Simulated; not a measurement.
Values are calculated unless marked as measured or tabulated.
All-electron atom: neutral helium in 1s1 2s1 (not the ground configuration). Code: a radial shooting solver on a logarithmic mesh with Libxc functionals. Model: Dirac Kohn-Sham, PBE, spin-unpolarised, spherical densities, point nucleus.

Normalised radial functions P(r) = r R(r) (large component), r in bohr:

```
   r/bohr * 1s1/2, o 2s1/2 (the largest magnitude, 1, reaches the edge; | marks zero, & curves that meet)
  0.03774                             |o   *
  0.05115                             |o     *
  0.06932                             | o      *
  0.09395                             | o         *
   0.1284                             |  o           *
    0.174                             |   o             *
   0.2358                             |    o                *
   0.3195                             |    o                   *
    0.433                             |    o                     *
   0.5916                             |    o                     *
   0.8017                             |  o                    *
    1.087                             o                  *
    1.473                         o   |            *
    1.996                     o       |      *
    2.727                 o           |  *
    3.695                o            |*
    5.008                 o           *
    6.787                      o      *
    9.198                          o  *
    12.57                            o*
```

1s1/2: eigenvalue -31.793 eV, 0 radial nodes, <r> = 0.792 bohr, 90 % of the charge inside 1.42 bohr. 2s1/2: eigenvalue -2.542 eV, 1 radial node at r = 1.11 bohr, <r> = 4.48 bohr, 90 % of the charge inside 6.94 bohr.

The run behind this took 0.03 s of wall time on one thread (processor not recorded).
